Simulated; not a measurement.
Species: the technetium ion Tc3+. Configuration: [Kr] 4d4.

Calculated with a radial shooting solver on a logarithmic mesh with Libxc functionals: Dirac Kohn-Sham, BLYP, spin-unpolarised, spherical densities, point nucleus; open shells fill j = l - 1/2 first.

Energy parts (eV):
total: -116599.410
kinetic: 121130.011
electron-nucleus: -280531.910
Hartree: 46290.078
exchange-correlation: -3487.590

Orbitals (lengths in bohr, moments of r in powers of bohr; r(max) is where P^2 peaks):
| orbital | occ. | eigenvalue (eV) | <r^2> | <r> | r(max) | <1/r> |
|---|---|---|---|---|---|---|
| 1s1/2 | 2 | -20892.92 | 0.001586 | 0.03428 | 0.02228 | 44.71 |
| 2s1/2 | 2 | -3006.561 | 0.02632 | 0.1493 | 0.1263 | 10.20 |
| 2p1/2 | 2 | -2775.115 | 0.01983 | 0.1271 | 0.09812 | 10.18 |
| 2p3/2 | 4 | -2656.791 | 0.02118 | 0.1318 | 0.1020 | 9.669 |
| 3s1/2 | 2 | -548.7129 | 0.1976 | 0.4153 | 0.3725 | 3.507 |
| 3p1/2 | 2 | -459.7944 | 0.1949 | 0.4091 | 0.3594 | 3.408 |
| 3p3/2 | 4 | -440.0045 | 0.2050 | 0.4197 | 0.3688 | 3.284 |
| 3d3/2 | 4 | -282.6306 | 0.1892 | 0.3970 | 0.3096 | 3.102 |
| 3d5/2 | 6 | -278.8253 | 0.1924 | 0.4004 | 0.3124 | 3.070 |
| 4s1/2 | 2 | -103.3474 | 1.250 | 1.051 | 0.9470 | 1.306 |
| 4p1/2 | 2 | -77.1356 | 1.481 | 1.138 | 1.002 | 1.190 |
| 4p3/2 | 4 | -74.1003 | 1.555 | 1.167 | 1.026 | 1.154 |
| 4d3/2 | 4 | -35.1483 | 2.723 | 1.520 | 1.230 | 0.8695 |
| 4d5/2 | 0 | -34.8026 | 2.768 | 1.533 | 1.240 | 0.8614 |
| 5s1/2 | 0 | -27.9783 | 7.679 | 2.621 | 2.390 | 0.4958 |
| 5p1/2 | 0 | -21.9420 | 10.05 | 2.996 | 2.731 | 0.4315 |
| 5p3/2 | 0 | -21.4987 | 10.42 | 3.051 | 2.789 | 0.4230 |

The highest occupied level is 4d3/2 at -35.148 eV. Summed over all electrons, <r^2> = 26.27 bohr^2, which gives a Langevin (diamagnetic) susceptibility term of -20.8 x 10^-6 cm^3/mol. The density falls to 0.001 e/bohr^3 at r = 3.28 bohr.

Cost: the run behind this took 0.14 s of wall time on one thread (processor not recorded).
